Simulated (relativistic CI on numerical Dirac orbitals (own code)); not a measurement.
Radial parameters of Rf⁹⁵⁺

Calculated at this level of theory: Dirac-Coulomb-Breit CI, separate exchange-only KLI orbitals for each configuration, model QED (radiative potential, 1s self-energy scaled to tabulated hydrogen-like ionisation energies), unscaled Slater integrals (own radial code, finite nucleus).

Slater integrals F^k, G^k are unscaled and averaged over j, outside the closed core 1s2; ζ comes from projecting the Hamiltonian with its Breit term on Σ l·s of the shell.

- 2s2.2p5: ζ(2p) = 3.9457e+07 cm⁻¹; <r>(2p) = 0.04361, <r^2>(2p) = 0.002379 (bohr units).
- 2s2.2p4.3s: F^2(2p,2p) = 2.0707e+06, ζ(2p) = 3.9776e+07, G^1(2p,3s) = 247550 cm⁻¹; <r>(2p) = 0.04344, <r^2>(2p) = 0.002361, <r>(3s) = 0.1118, <r^2>(3s) = 0.01444 (bohr units).
- 2s2.2p4.3p: F^2(2p,2p) = 2.07e+06, ζ(2p) = 3.9783e+07, F^2(2p,3p) = 616120, G^0(2p,3p) = 273450, G^2(2p,3p) = 276840, ζ(3p) = 1.1342e+07 cm⁻¹; <r>(2p) = 0.04345, <r^2>(2p) = 0.002362, <r>(3p) = 0.1142, <r^2>(3p) = 0.0153 (bohr units).

Averages of the first 10 configurations, taken without configuration mixing, which lowers the lowest level and can move excited configurations by several eV; other configurations of the list can lie among them:

```tsv
Configuration	Parity	States	Average energy above the lowest level (eV)
2s2.2p5	odd	6	2447.3
2s.2p6	even	2	8176.6
2s2.2p4.3s	even	30	21274.3
2s2.2p4.3p	odd	90	22921.3
2s2.2p4.3d	even	150	24103.4
2p6.3s	even	2	32758.6
2p6.3p	odd	6	34381.4
2s.2p5.3s	odd	24	26965.9
2p6.3d	even	10	35566.0
2s.2p5.3p	even	72	28600.9
```

The run behind this took 0.44 s on one thread (processor not recorded).
